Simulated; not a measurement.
Reaction (formal exchange of groups at a Zn–S bond): `[NH2][Zn][SH]` + `CCC(C)Br` → `[NH2][Zn][Br]` + `CCC(C)S`

Gas-phase electronic energies from the program, PBE0-D4/def2-TZVP geometries. CCSD(T)/CBS is the MP2 limit (def2-TZVPP, def2-QZVPP) plus CCSD(T) − MP2 in def2-TZVPP, frozen cores. Functionals use def2-TZVPP. For Br outer-core shells are correlated without core-valence functions, which leaves a few kJ/mol of doubt a bond. Scalar relativity is left out up to krypton. Each species was taken in one conformer, which may not be the lowest.

| level | ΔE (kcal/mol) |
| --- | --- |
| PBE-D4 | -9.4 |
| PBE0 | -11.0 |
| r2SCANh | -10.8 |
| BHLYP | -12.4 |
| RPA@PBE/def2-TZVPP | -9.9 |
| HF/def2-SVP | -16.3 |
| SCS-MP2/def2-QZVPP | -11.1 |
| MP2/CBS(def2) | -10.8 |

What does CCSD(T)/CBS give? (An estimate is asked.)

The program gave: -11.2 kcal/mol. The listed levels differ from it by 1.8, 0.2, 0.4, -1.2, 1.3, -5.1, 0.1, 0.4 kcal/mol.

Largest T1 diagnostic among the species: 0.015.

From BLYP to BHLYP (50 % exact exchange), in def2-TZVPP and without D4, ΔE moves by −3.5 kcal/mol. Leaving LDA and LC-ωPBE aside and taking each functional with its dispersion term where it has one, the values, not all of them listed here, spread over 3.1 kcal/mol, from BHLYP-D4 to BLYP-D4. At CCSD(T), def2-SVP lies −4.4 kcal/mol from the extrapolated value and def2-TZVPP +0.6 kcal/mol.

CCSD(T)/CBS has its own doubt, a few kJ/mol and more with outer-core shells, so smaller differences from it don't rank the levels.

Wall times of runs on species here (5 to 15 atoms): BLYP-D4/def2-TZVPP single point (4 runs), 0.95 to 4 s each on 2 to 4 threads, plus one NVIDIA H100 GPU for one of the runs; CCSD(T)/def2-TZVPP single point (2 runs), 15 s to 5.2 min each on 2 to 4 threads, plus one NVIDIA H100 GPU for one of the runs. They ran on various AMD EPYC, Arm Neoverse and Intel Xeon processors (where recorded). Some hosts and some GPUs were shared, and the program was a development build.
